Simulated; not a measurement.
`O[C]1([GaH2])C=N1` → `[CH3][GaH][N]=C=O`  (isomerisation)

Program: an electronic-structure code. Geometries: PBE0-D4/def2-TZVP. ΔE: electronic, gas phase. CBS: MP2 limit from def2 TZ/QZ plus the TZ coupled-cluster correction, frozen cores. Functionals use def2-TZVPP. For Ga outer-core shells are correlated without core-valence functions, which leaves a few kJ/mol of doubt a bond. Scalar relativity is left out up to krypton. One conformer a species, not always the lowest.

```
         level  ΔE (kcal/mol)
       LC-ωPBE          -92.5
MP2/def2-TZVPP          -95.1
```

**Question.** What does CCSD(T)/CBS give? (An estimate is asked.)

**Answer.** Computed: -91.2 kcal/mol. The listed levels differ from it by -1.3, -3.9 kcal/mol.

Largest T1 diagnostic among the species: 0.015.

From PBE to PBE0 (25 % exact exchange), in def2-TZVPP and without D4, ΔE moves by −1.1 kcal/mol. Leaving LDA and LC-ωPBE aside and taking each functional with its dispersion term where it has one, the values, not all of them listed here, spread over 7.6 kcal/mol, from BHLYP-D4 to revPBE-D4. LDA lies +2.8 kcal/mol from PBE without D4.

CCSD(T)/CBS has its own doubt, a few kJ/mol and more with outer-core shells, so smaller differences from it don't rank the levels.

Wall-clock times of runs on species here (9 atoms): revPBE-D4/def2-TZVPP single point (2 runs), 1.9 to 2 s each; CCSD(T)/def2-TZVPP single point (2 runs), 2.3 to 2.7 min each. They ran on 4 threads of Arm Neoverse V1 (where recorded). Some hosts were shared, and the program was a development build.
